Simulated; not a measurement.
All-electron atom: the beryllium ion Be+ in [He] 2s1.

Method: non-relativistic Kohn-Sham, RPBE, spin-polarised, spherical densities, point nucleus; open shells are filled with parallel spins first; computed with a radial shooting solver on a logarithmic mesh with Libxc functionals.

Energy parts (eV):
| part | energy |
|---|---|
| total | -390.232 |
| kinetic | 388.856 |
| electron-nucleus | -868.054 |
| Hartree | 158.778 |
| exchange-correlation | -69.812 |

Orbitals (lengths in bohr, moments of r in powers of bohr; <r^-3> diverges for s and p1/2):
orbital,occ.,eigenvalue (eV),<r>,<r^-3>
1s up,1,-117.9812,0.4186,-
1s down,1,-117.5145,0.4192,-
2s up,1,-14.5019,2.256,-

The highest occupied level is 2s up at -14.502 eV. The density falls to 0.001 e/bohr^3 at r = 3.42 bohr. Virial ratio -V/T = 2.00354. Summed over all electrons, <r^2> = 6.453 bohr^2, which gives a Langevin (diamagnetic) susceptibility term of -5.11 x 10^-6 cm^3/mol. The spin density at the nucleus is 0.9821 e/bohr^3 (1s 0.0439, 2s 0.9382), a Fermi contact field of 51.5 T. The electron density at the nucleus is 35.55 e/bohr^3.

Timing: the run behind this took 0.05 s of wall time on one thread (processor not recorded).
